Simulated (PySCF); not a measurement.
(Me)3Hf-S-SiH3, C3H12HfSSi (singlet state).
Bonds: Hf1–C2, Hf1–C3, Hf1–C4, Hf1–S5, S5–Si6. Hydrogens: H7, H8, H9 on C2; H10, H11, H12 on C3; H13, H14, H15 on C4; H16, H17, H18 on Si6.

Theory: PBE0-D3(BJ)/def2-SVP geometry optimisation, gas phase, def2 core potentials past Kr (PySCF 2.14.0).

Task: How far are the bound atoms from Hf1?

Result: 4 atoms: C3 2.203 Å, C2 2.206 Å, C4 2.207 Å, S5 2.474 Å. The nearest atom not counted as bound is H17, at 2.74 Å.

Task: List the angles at Hf1.

Result: 
| angle | degrees | distance of the outer atoms (Å) |
| --- | --- | --- |
| C4–Hf1–S5 | 113.7 | 3.92 |
| C2–Hf1–S5 | 112.7 | 3.90 |
| C3–Hf1–S5 | 109.0 | 3.81 |
| C2–Hf1–C4 | 108.6 | 3.58 |
| C2–Hf1–C3 | 106.2 | 3.53 |
| C3–Hf1–C4 | 106.1 | 3.52 |

Task: What is the shape at Hf1?

Result: Distorted tetrahedral: angles from 106.1° to 113.7°; τ4 = (360° − α − β)/141° = 0.95 with α and β the two widest (0 for a square, 1 for a tetrahedron).

Task: What are the other bond lengths?

Result: C2–H7 and 8 like bonds 1.106 Å; S5–Si6 2.129 Å; Si6–H16, Si6–H18 1.491 Å; Si6–H17 1.510 Å.

Task: Give some angles away from the centre.

Result: Hf1–S5–Si6 89.3°.

Task: What are the rotational constants (commonest isotopes, rigid rotor)?

Result: A = 1930, B = 890.3, C = 828.9 MHz: an asymmetric top.

Charge 0, singlet. Stationary, but not proved a minimum.

Run time: the PBE0-D3(BJ)/def2-SVP geometry optimisation behind this (18 atoms in its input) took 4.2 min of wall time on one thread of Intel Xeon Platinum 8259CL, with a peak memory of 0.79 GiB. The host was shared with other jobs, which can slow a run.
